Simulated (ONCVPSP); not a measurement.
# uranium ONCV: all-electron and pseudo phase curves

ONCVPSP 4.0.1 input, shortened (lines: element, Z, core and valence counts, functional; n l f; lmax; l rc ep ncon nbas qcut; lloc lpopt rc5 dvloc0; l nproj debl; icmod fcfact rcfact), PBE, scalar-relativistic:

```
  U 92.00   13    4        4      upf
    1    0    2.00
    2    0    2.00
    2    1    6.00
    3    0    2.00
    3    1    6.00
    3    2   10.00
    4    0    2.00
    4    1    6.00
    4    2   10.00
    4    3   14.00
    5    0    2.00
    5    1    6.00
    5    2   10.00
    5    3    4.00
    6    0    2.00
    6    1    6.00
    7    0    2.00
    3
    0    2.45    0.00    4    8    6.40
    1    2.95    0.00    4    8    5.80
    2    2.45    0.02    5    8    3.30
    3    2.10    0.00    4    9    6.60
    4    4    1.70    0.00
    0    2    2.90
    1    1    3.80
    2    2    0.50
    3    2    1.60
    1    0.20    0.00
```

In the d channel the program set the typed energies aside and used 0.050, 0.550 Ha.

The phase is arctan(r·R′/R) of the radial function R(r), unwrapped; energies in Ha, scanned from -3 to 5 Ha. A pole is an energy at which the radial function vanishes at the test radius. The pseudo phase is shifted by a multiple of π to meet the all-electron one at the reference energy, and phase errors are pseudo minus all-electron; the curves can meet again beyond the range given. Levels narrower than the energy grid can be missing from the lists of poles.

```csv
channel,radius (bohr),reference energy (Ha),"poles, all-electron","poles, pseudo",unbroken range about the reference energy with phases within 0.05 rad,phase error 1 Ha above the reference energy (rad)
s,2.49,-0.14,"-1.50, 2.93","-1.50, 2.88, 4.80",below 4.1,-0.001
p,3.00,-0.78,"-0.65, 2.26","-0.65, 1.32, 3.65",below 0.0,-0.209
d,2.49,0.05,1.17,"1.17, 4.52",below 2.5,-0.000
f,2.13,-0.03,"0.32, 4.81",0.33,the whole range,+0.000
```

Note: no bound ghost flagged; GHOST(+) flagged for s at 132.0 eV.

Phases in the s channel:

| E (Ha) | all-electron | pseudo |
| --- | --- | --- |
| -2.98 | 1.308 | 1.308 |
| -2.54 | 1.237 | 1.237 |
| -2.10 | 0.974 | 0.974 |
| -1.66 | -1.373 | -1.373 |
| -1.22 | -1.716 | -1.716 |
| -0.78 | -1.853 | -1.853 |
| -0.34 | -2.037 | -2.037 |
| 0.10 | -2.504 | -2.504 |
| 0.54 | -3.683 | -3.683 |
| 0.98 | -4.293 | -4.294 |
| 1.42 | -4.495 | -4.496 |
| 1.86 | -4.592 | -4.593 |
| 2.30 | -4.652 | -4.654 |
| 2.74 | -4.696 | -4.699 |
| 3.18 | -4.734 | -4.740 |
| 3.62 | -4.771 | -4.785 |
| 4.06 | -4.815 | -4.856 |
| 4.50 | -4.877 | -5.603 |
| 4.94 | -4.989 | -7.926 |

The phases are scanned on a grid, which can step over a narrow ghost, so a range of agreement may be shorter than given.

Time and hardware: the ONCVPSP run behind this took 4.2 s on one thread (processor not recorded).
